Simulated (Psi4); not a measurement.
C$_{2}$Cl$_{4}$, singlet, geometry from GFN2-xTB. Base run: HF/aug-cc-pVDZ run with Psi4.

Here is a job for Psi4.
```
memory 2 GB

molecule {
0 1
C     0.00305246    0.00262455    0.66926011
C    -0.00305246   -0.00262455   -0.66926011
Cl    0.00298418    1.45814059    1.57060993
Cl    0.01139454   -1.44577756    1.58195950
Cl   -0.00298418   -1.45814059   -1.57060993
Cl   -0.01139454    1.44577756   -1.58195950
}

set {
  basis aug-cc-pvdz
}

energy('scf')
print_variables()
```

The base run was repeated with changes; each row names its change, and settings that it needs were set with it.

```json
[
 {"change": "base", "ΔE vs base (mEh)": "0.000", "basis functions": "154", "orbitals kept": "154", "SCF cycles": "8"},
 {"change": "puream = off", "ΔE vs base (mEh)": "-2.652", "basis functions": "166", "orbitals kept": "166", "SCF cycles": "8"},
 {"change": "s_orthogonalization = symmetric", "ΔE vs base (mEh)": "0.000", "basis functions": "154", "orbitals kept": "154", "SCF cycles": "8"},
 {"change": "s_tolerance = 1e-6 (with s_orthogonalization canonical)", "ΔE vs base (mEh)": "0.000", "basis functions": "154", "orbitals kept": "154", "SCF cycles": "8"},
 {"change": "s_orthogonalization = partialcholesky", "ΔE vs base (mEh)": "0.000", "basis functions": "154", "orbitals kept": "154", "SCF cycles": "8"},
 {"change": "s_tolerance = 1e-2 (with s_orthogonalization canonical)", "ΔE vs base (mEh)": "19.567", "basis functions": "154", "orbitals kept": "140", "SCF cycles": "8"},
 {"change": "s_tolerance = 1e-3 (with s_orthogonalization canonical)", "ΔE vs base (mEh)": "2.278", "basis functions": "154", "orbitals kept": "148", "SCF cycles": "8"},
 {"change": "s_tolerance = 1e-5 (with s_orthogonalization canonical)", "ΔE vs base (mEh)": "0.000", "basis functions": "154", "orbitals kept": "154", "SCF cycles": "8"},
 {"change": "s_tolerance = 1e-4 (with s_orthogonalization canonical)", "ΔE vs base (mEh)": "0.301", "basis functions": "154", "orbitals kept": "153", "SCF cycles": "8"}
]
```
